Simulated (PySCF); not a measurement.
Telling isomers of C₅H₇N₃O apart by NMR

[PySCF: geometry: GFN2-xTB; GIAO PBE0/pcSseg-1 shieldings; one conformer; rapidly exchanging positions averaged; isolated molecule; non-relativistic Hamiltonian]

Scale: TMS for 1H and 13C (reference shieldings calculated alike). Where no couplings were computed, multiplicities follow the n + 1 count of equivalent neighbours, and m marks all less simple cases (inequivalent or close neighbours, rings, F or P nearby). Shifts are as computed. Against solution values, carbons near 30 ppm lie about +3 ppm off and those near 130 ppm about +5 ppm. Of 1211 compounds with measured shifts, 218 miss one by over three times the rms of a fit or turn the order of signals round; such compounds aren't used in these exercises.

(1) Tabulate the signals of `C=N[C@H](C)c1ncno1`, `COc1cc(C)nnn1`, `CCn1ncc(C=O)n1`, `Cc1nnc(C=O)n1C` and their relative energies.

(2) What is the quickest way to tell C=N[C@H](C)c1ncno1 from CCn1ncc(C=O)n1?

(3) What is the quickest way to tell COc1cc(C)nnn1 from CCn1ncc(C=O)n1?

(4) What is the quickest way to tell COc1cc(C)nnn1 from Cc1nnc(C=O)n1C?

Results:

(1) 
```tsv
SMILES	carbon types	δC	δH	E rel. (kcal/mol)
C=N[C@H](C)c1ncno1	1×C 2×CH 1×CH2 1×CH3	186.7, 162.6, 159.1, 69.4, 22.5	8.32 (s, 1H), 7.99 (d, 1H), 7.35 (d, 1H), 4.72 (q, 1H), 1.92 (d, 3H)	35.3
COc1cc(C)nnn1	2×C 1×CH 2×CH3	169.2, 162.0, 109.3, 56.8, 23.9	6.66 (s, 1H), 4.45 (s, 3H), 2.86 (s, 3H)	32.9
CCn1ncc(C=O)n1	1×C 2×CH 1×CH2 1×CH3	189.3, 153.0, 140.7, 52.2, 19.4	10.38 (s, 1H), 8.24 (s, 1H), 4.59 (q, 2H), 1.54 (t, 3H)	9.1
Cc1nnc(C=O)n1C	2×C 1×CH 2×CH3	189.2, 158.6, 156.4, 33.0, 12.4	10.29 (s, 1H), 3.91 (s, 3H), 2.60 (s, 3H)	0.0
```

Energies are electronic energies at PBE0/pcSseg-1 on these geometries, without zero-point or thermal terms, each for the one conformer computed, which needn't be the lowest.

(2) Both give the same number of carbon signals, with the same numbers of each carbon type, so the positions decide. The first has a C=N carbon (CH2) at 159.1 ppm, the second an sp3 CH2 bonded to N at 52.2 ppm. Their most deshielded carbons lie at 186.7 and 189.3 ppm. In the proton spectra the most deshielded non-exchanging signals are 8.32 (s, 1H) and 10.38 (s, 1H).

(3) Both give the same number of carbon signals, but DEPT or the intensities differ. The first has a methyl carbon bonded to O (CH3) at 56.8 ppm, the second an aldehyde carbonyl carbon (CH) at 189.3 ppm. Their most deshielded carbons lie at 169.2 and 189.3 ppm. In the proton spectra the most deshielded non-exchanging signals are 6.66 (s, 1H) and 10.38 (s, 1H).

(4) Both give the same number of carbon signals, with the same numbers of each carbon type, so the positions decide. The first has an aromatic CH at 109.3 ppm, the second an aldehyde carbonyl carbon (CH) at 189.2 ppm. Their most deshielded carbons lie at 169.2 and 189.2 ppm. In the proton spectra the most deshielded non-exchanging signals are 6.66 (s, 1H) and 10.29 (s, 1H).

Time and hardware: 4 timed runs behind this (PBE0/pcSseg-1 NMR shielding; inputs of 16 atoms) needed 24 to 74 s of wall time each, on one thread of Arm Neoverse V1 or Arm Neoverse V2 (where recorded). Some hosts were shared with other jobs.
